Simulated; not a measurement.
Values are calculated unless marked as measured or tabulated.
Coulomb parameter of the 5f shell of neutral californium in the model configuration [Rn] 5f8.5 6d1.5 7s2, as a second difference U = [E(n + 0.25) + E(n - 0.25) - 2 E(n)] / (0.25)^2 with all orbitals relaxed. "Bare": the charge of the atom changes with n. "Screened": the 6d shell takes up the change at fixed total charge, which measures U(5f,5f) + U(6d,6d) - 2 U(5f,6d). Level of theory: scalar-relativistic Kohn-Sham, SCAN, spin-unpolarised, spherical densities, finite nucleus; meta-GGA in the generalised Kohn-Sham scheme; Fermi nuclear charge, rms radius 5.84 fm (estimated from 0.836 A^(1/3) + 0.57 fm) (a radial shooting solver on a logarithmic mesh with Libxc functionals).

case	configuration	E - E(n) (eV)
start	[Rn] 5f8.5 6d1.5 7s2	0.000
bare +0.25	[Rn] 5f8.75 6d1.5 7s2	-2.239
bare -0.25	[Rn] 5f8.25 6d1.5 7s2	2.935
screened +0.25	[Rn] 5f8.75 6d1.25 7s2	-1.899
screened -0.25	[Rn] 5f8.25 6d1.75 7s2	2.097

U(bare) = 11.131 eV, U(screened by 6d) = 3.169 eV, against the Slater integral F0(5f,5f) = 22.110 eV with frozen orbitals. The step up makes a negative ion, whose loosely bound charge lowers the bare value.

Time and hardware: 5 timed runs behind this needed 0.16 to 0.17 s of wall time each (median 0.16 s), on one thread (processor not recorded).
